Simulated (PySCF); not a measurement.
Isomers of CH6B2O. All species are isolated molecules in the gas phase. One relaxed conformer stands for each flexible species; it need not be the lowest. Strings in code marks are SMILES.

The T1 excitation (TDA) from two functionals at the same geometries (B3LYP-D3(BJ)/def2-TZVP), both in PySCF: PBE-D3(BJ)/def2-TZVP and M06-2X/def2-TZVP. Excitations are Tamm–Dancoff values on a coarser integration grid. The basis has no diffuse functions, so Rydberg states are missing or too high.

```json
[
 {"species": "`OBCB`", "PBE-D3(BJ)/def2-TZVP (eV)": "4.50", "M06-2X/def2-TZVP (eV)": "5.19"},
 {"species": "`B(BO)C` (C–B–B–O torsion -95°, B–B–O–H torsion 0°)", "PBE-D3(BJ)/def2-TZVP (eV)": "3.26", "M06-2X/def2-TZVP (eV)": "3.78"},
 {"species": "`BBOC`", "PBE-D3(BJ)/def2-TZVP (eV)": "3.01", "M06-2X/def2-TZVP (eV)": "3.57"},
 {"species": "`C(B)(B)O`", "PBE-D3(BJ)/def2-TZVP (eV)": "3.53", "M06-2X/def2-TZVP (eV)": "5.02"},
 {"species": "`BCOB`", "PBE-D3(BJ)/def2-TZVP (eV)": "4.28", "M06-2X/def2-TZVP (eV)": "5.22"},
 {"species": "`BOBC`", "PBE-D3(BJ)/def2-TZVP (eV)": "5.22", "M06-2X/def2-TZVP (eV)": "5.65"},
 {"species": "`BBCO`", "PBE-D3(BJ)/def2-TZVP (eV)": "3.20", "M06-2X/def2-TZVP (eV)": "4.11"},
 {"species": "`BB(O)C`", "PBE-D3(BJ)/def2-TZVP (eV)": "3.29", "M06-2X/def2-TZVP (eV)": "3.74"}
]
```

Over these rows, drawn at random from the members with no instability flagged (it was tested for open shells, ions and some series alone), PBE minus M06-2X: mean -0.75 eV, from -1.49 eV to -0.43 eV.
